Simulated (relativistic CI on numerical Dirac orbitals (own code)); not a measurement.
## Sensitivity of the levels of Lr LXXVI to α and to the nuclear radius

Method of calculation: Dirac-Coulomb-Breit CI, KLI orbitals optimised for each configuration, derivatives by finite differences, unscaled Slater integrals, QED left out (own radial code, finite nucleus).

CI space (outside the closed core [Ne] 3s2): 3p6.3d10, 3p6.3d9.4s, 3p6.3d9.4p, 3p6.3d9.4d, 3p5.3d10.4s, 3p6.3d9.4f, 3p6.3d8.4s2, 3p5.3d10.4p. Levels of other configurations are missing.

With x = (α/α₀)² − 1 an excitation energy changes as ω = ω₀ + qx; K = 2q/ω₀ is the relative enhancement. Terms are leading LS components, so labels can repeat. The field-shift factor is F = δν/δ⟨r²⟩ for the transition from the lowest level.

Lowest level 3p6.3d10 1S_0.

```csv
Level,ω₀ (cm⁻¹),q (cm⁻¹),K,F (GHz/fm²)
3p6.3d9.4s 3D_3,27450244,-9.999e+06,-0.728,48800
3p6.3d9.4s 1D_2,27477425,-9.987e+06,-0.727,48700
3p6.3d9.4p 3P°_2,28927579,-9.541e+06,-0.66,9560
3p6.3d9.4p 3F°_3,28939376,-9.545e+06,-0.66,9520
3p6.3d9.4s 3D_1,30039702,-7.312e+06,-0.487,49200
3p6.3d9.4s 3D_2,30054165,-7.31e+06,-0.486,49100
3p6.3d9.4p 3F°_2,31511009,-6.868e+06,-0.436,9920
3p6.3d9.4p 3D°_1,31562537,-6.843e+06,-0.434,9900
3p6.3d9.4p 3F°_4,33850677,-1.9e+06,-0.112,1760
3p6.3d9.4p 1D°_2,33864266,-1.963e+06,-0.116,2390
3p6.3d9.4p 1P°_1,33877803,-1.977e+06,-0.117,2560
3p6.3d9.4p 3D°_3,33917042,-1.892e+06,-0.112,1760
3p5.3d10.4s 3P°_2,34990981,-6.765e+06,-0.387,48800
```

At this charge energies of transitions that change n are usually good to better than 1 %, and those within a shell (Δn = 0) to a few per cent.
